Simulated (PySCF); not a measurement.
**Nuclear repulsion and electron count by hand**

System: FNa, charge +1, doublet, at the geometry of the source list (a state made from the parent by changing its charge; the spin is typed, not shown lowest). Level: DF-HF/6-311++G** (PySCF). Sums are taken with unrounded values, so a last digit can differ.

Coordinates (Å):

```
atom         x         y         z
----  --------  --------  --------
Na1   -0.46820  -0.38610  -0.63250
F2     0.46820   0.38610   0.63250
```

Question: Work out the nuclear repulsion energy and the numbers of alpha and beta electrons.

Answer: In atomic units each pair adds Z_i Z_j / r_ij, with r in bohr (1 bohr = 0.529177 Å).
| pair | r (Å) | r (bohr) | Z_i Z_j | term (Eh) |
|---|---|---|---|---|
| Na1-F2 | 1.7531 | 3.3129 | 99 | 29.8834 |
The sum is 29.8834 Eh; PySCF gives 29.8834 Eh. The atomic numbers add up to 20, so at charge +1 there are 19 electrons; multiplicity 2 means 1 unpaired, so 10 alpha and 9 beta.
